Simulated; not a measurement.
Reactions of `C[CH](C)[GeH]`.

Isolated molecules relaxed with PBE0-D4/def2-TZVP; ΔE leaves out vibrations. CCSD(T)/CBS is the MP2 limit (def2-TZVPP, def2-QZVPP) plus CCSD(T) − MP2 in def2-TZVPP, frozen cores. This one scheme is used for every species. Functionals use def2-TZVPP. Elements past krypton have def2 core potentials. For As, Ge, Sn, Zr outer-core shells are correlated without core-valence functions, which leaves a few kJ/mol of doubt a bond. Scalar relativity is left out up to krypton. Each species was taken in one conformer, which may not be the lowest.

```json
{"reaction": "`C[CH](C)[GeH]` + `C=C(N)O` → `C=C(O)NC` + `C[CH2][GeH]`", "HF/CBS(def2) (kcal/mol)": "3.3", "ωB97X-V (kcal/mol)": "4.5", "PBE0-D4 (kcal/mol)": "5.0", "CCSD(T)/CBS(def2) (kcal/mol)": "5.9"}
{"reaction": "`C[CH](C)[GeH]` + `O=C[SiH](O)O` → `CO[SiH](O)C=O` + `C[CH2][GeH]`", "HF/CBS(def2) (kcal/mol)": "8.0", "ωB97X-V (kcal/mol)": "11.4", "PBE0-D4 (kcal/mol)": "12.6", "CCSD(T)/CBS(def2) (kcal/mol)": "13.7"}
{"reaction": "`C[CH](C)[GeH]` + `[NH2][Zr]([Cl])([Cl])[Cl]` → `CC(C)[NH][Zr]([Cl])([Cl])[Cl]` + `[GeH2]`", "HF/CBS(def2) (kcal/mol)": "6.2", "ωB97X-V (kcal/mol)": "5.8", "PBE0-D4 (kcal/mol)": "7.0", "CCSD(T)/CBS(def2) (kcal/mol)": "7.5"}
{"reaction": "`C[CH](C)[GeH]` + `C=C1C=C1O` → `C=C1C=C1OC` + `C[CH2][GeH]`", "HF/CBS(def2) (kcal/mol)": "5.8", "ωB97X-V (kcal/mol)": "8.7", "PBE0-D4 (kcal/mol)": "9.9", "CCSD(T)/CBS(def2) (kcal/mol)": "10.4"}
{"reaction": "`C[CH](C)[GeH]` + HCl → `[Cl][GeH]` + propane", "HF/CBS(def2) (kcal/mol)": "-41.0", "ωB97X-V (kcal/mol)": "-35.7", "PBE0-D4 (kcal/mol)": "-35.5", "CCSD(T)/CBS(def2) (kcal/mol)": "-33.2"}
{"reaction": "`C[CH](C)[GeH]` + H₂O → `[OH][GeH]` + propane", "HF/CBS(def2) (kcal/mol)": "-30.1", "ωB97X-V (kcal/mol)": "-27.5", "PBE0-D4 (kcal/mol)": "-25.1", "CCSD(T)/CBS(def2) (kcal/mol)": "-24.0"}
{"reaction": "`C[CH](C)[GeH]` + `[OH][SnH2][F]` → `CC(C)[O][SnH2][F]` + `[GeH2]`", "HF/CBS(def2) (kcal/mol)": "6.9", "ωB97X-V (kcal/mol)": "9.5", "PBE0-D4 (kcal/mol)": "11.7", "CCSD(T)/CBS(def2) (kcal/mol)": "12.4"}
{"reaction": "`C[CH](C)[GeH]` + CH₃OH → `C[O][GeH]` + propane", "HF/CBS(def2) (kcal/mol)": "-30.1", "ωB97X-V (kcal/mol)": "-28.5", "PBE0-D4 (kcal/mol)": "-26.6", "CCSD(T)/CBS(def2) (kcal/mol)": "-26.0"}
{"reaction": "`C[CH](C)[GeH]` + `FC#[C][GeH2][SiH3]` → `C[CH](C)[Ge][F]` + `C#[C][GeH2][SiH3]`", "HF/CBS(def2) (kcal/mol)": "-60.9", "ωB97X-V (kcal/mol)": "-60.1", "PBE0-D4 (kcal/mol)": "-57.4", "CCSD(T)/CBS(def2) (kcal/mol)": "-62.4"}
{"reaction": "`C[CH](C)[GeH]` + `O[AsH][SiH3]` → `CO[AsH][SiH3]` + `C[CH2][GeH]`", "HF/CBS(def2) (kcal/mol)": "8.3", "ωB97X-V (kcal/mol)": "10.9", "PBE0-D4 (kcal/mol)": "11.8", "CCSD(T)/CBS(def2) (kcal/mol)": "12.6"}
```

Largest T1 diagnostic: 0.016, for `C[O][GeH]`.

Wall times of runs on species here (2 to 16 atoms): PBE0-D4/def2-TZVPP single point (25 runs), 0.2 to 17 s each on 2 to 4 threads, plus one NVIDIA H100 GPU for 2 of the runs; wB97X-V/def2-TZVPP single point (25 runs), 0.5 to 26 s each on 2 to 4 threads, plus one NVIDIA H100 GPU for 2 of the runs; MP2/def2-QZVPP single point (19 runs), 5.5 to 53 s each on 2 to 4 threads, plus one NVIDIA H100 GPU for 3 of the runs; PBE0-D4/def2-TZVP vibrational analysis (21 runs), 0.8 s to 13 min each on 2 to 4 threads, plus one NVIDIA H100 GPU for one of the runs. They ran on various AMD EPYC, Arm Neoverse and Intel Xeon processors (where recorded). Some hosts and some GPUs were shared, so the times are rough. The program was a development build.
